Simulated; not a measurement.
Values are calculated unless marked as measured or tabulated.
All-electron atom: I2+ in [Kr] 4d10 5s2 5p3. Code: a radial shooting solver on a logarithmic mesh with Libxc functionals. Model: scalar-relativistic Kohn-Sham, BLYP, spin-polarised, spherical densities, finite nucleus; open shells are filled with parallel spins first (spin-orbit coupling, left out, can overturn this in heavy ions); Fermi nuclear charge, rms radius 4.75 fm.

Radial electron density D(r) = 4 pi r^2 rho(r):

```
   r/bohr * D(r) (the largest magnitude, 87.6, reaches the edge; | marks zero)
 0.004844 |              *
 0.006512 |                     *
 0.008755 |                            *
  0.01177 |                                    *
  0.01583 |                                         *
  0.02128 |                                          *
  0.02861 |                                       *
  0.03846 |                                     *
  0.05171 |                                          *
  0.06952 |                                                    *
  0.09347 |                                                      *
   0.1257 |                                            *
    0.169 |                                       *
   0.2272 |                                             *
   0.3054 |                                       *
   0.4106 |                   *
   0.5521 |               *
   0.7422 |                 *
   0.9979 |          *
    1.342 |    *
    1.804 |  *
    2.425 |*
    3.261 *
    4.384 *
    5.894 *
```

D(r) has 4 maxima, at r = 0.0190, 0.0842, 0.242, 0.696 bohr, and minima at 0.0370, 0.160, 0.510 bohr, inside which lie 1.97, 11.19, 28.96 electrons.

The calculation behind this took 0.34 s of wall time on one thread (processor not recorded).
